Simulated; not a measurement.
`NC(S)[SeH]` + `C[SiH2]Br` → `[SeH][SiH2]Br` + `CC(N)S`  (formal exchange of groups at the Se–C bond)

Computed with an electronic-structure code on PBE0-D4/def2-TZVP structures; ΔE is electronic, products minus reactants. CCSD(T)/CBS is the MP2 limit (def2-TZVPP, def2-QZVPP) plus CCSD(T) − MP2 in def2-TZVPP, frozen cores. DFT in def2-TZVPP. HSE06 is defined as in plane-wave codes. For Br, Se outer-core shells are correlated without core-valence functions, which leaves a few kJ/mol of doubt a bond. Scalar relativity is left out up to krypton. One conformer a species, not always the lowest.

| level | ΔE (kcal/mol) | difference from CCSD(T)/CBS |
| --- | --- | --- |
| B97M-V | -13.7 | 0.9 |
| HSE06-D4 | -14.3 | 0.3 |
| CAM-B3LYP-D4 | -13.9 | 0.7 |
| PBE | -13.0 | 1.6 |
| r2SCAN | -13.4 | 1.2 |
| MP2/def2-SVP | -15.8 | -1.2 |
| MP2/def2-TZVPP | -13.7 | 0.9 |
| CCSD(T)/def2-TZVPP | -14.0 | 0.6 |
| HF/CBS(def2) | -16.9 | -2.3 |
| CCSD/CBS(def2) | -15.2 | -0.6 |
| CCSD(T)/CBS | -14.6 | 0 |

Largest T1 diagnostic among the species: 0.010.

In def2-TZVPP, CCSD(T) changes the Hartree–Fock value by +2.8 kcal/mol (the triples alone add +0.6 kcal/mol) and MP2 changes it by +3.1 kcal/mol. At CCSD(T), def2-SVP lies −1.6 kcal/mol from the extrapolated value and def2-TZVPP +0.6 kcal/mol. From PBE to PBE0 (25 % exact exchange), in def2-TZVPP and without D4, ΔE moves by −1.5 kcal/mol.

CCSD(T)/CBS has its own doubt, a few kJ/mol and more with outer-core shells, so smaller differences from it don't rank the levels.

Wall-clock times of runs on species here (6 to 11 atoms): HSE06-D4/def2-TZVPP single point, 1.4 s on 2 threads; CCSD(T)/def2-SVP single point (4 runs), 1.4 to 6.5 s each on 2 to 4 threads; MP2/def2-QZVPP single point (4 runs), 8 to 32 s each on 2 to 4 threads; PBE0-D4/def2-TZVP vibrational analysis (4 runs), 42 s to 3.2 min each on 2 to 4 threads. They ran on Arm Neoverse V1 or Arm Neoverse V2 (where recorded). Some hosts were shared, so the times are rough. The program was a development build.
